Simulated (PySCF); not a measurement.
B(H)3(CO) anion (CH3BO), SMILES B.[C-]#[O+] (of its parts, which are bonded in the computed structure), charge -1, multiplicity 2. Coordinates come from a PBE-D3(BJ)/def2-SVPD optimisation. The spin state was assumed, not searched. The isomer is the one that the SMILES or the coordinates give; other isomers of the formula were not compared.

Method: PBE-D3(BJ)/def2-SVPD in PySCF.

Harmonic wavenumbers (cm⁻¹): 81, 376, 725, 740, 799, 1020, 1074, 1075, 1758, 2238, 2313, 2325. Rotational constants (GHz): 77.91, 8.920, 8.553; symmetry number 1.

Question: Work out the zero-point energy and the ideal-gas rigid-rotor harmonic-oscillator thermochemistry at 298.15 K and 1 atm.

Answer: ZPE = ½ Σ hcν = ½ × 14524 cm⁻¹ = 20.76 kcal/mol. H − E(el) = 24.06 kcal/mol. Entropy in cal/(mol K): translation 37.12, rotation 21.52, vibration 5.91, spin 1.38, total 65.92. G − E(el) = 4.40 kcal/mol. Cp = 14.62 cal/(mol K). Modes under 150 cm⁻¹ make the vibrational entropy uncertain.
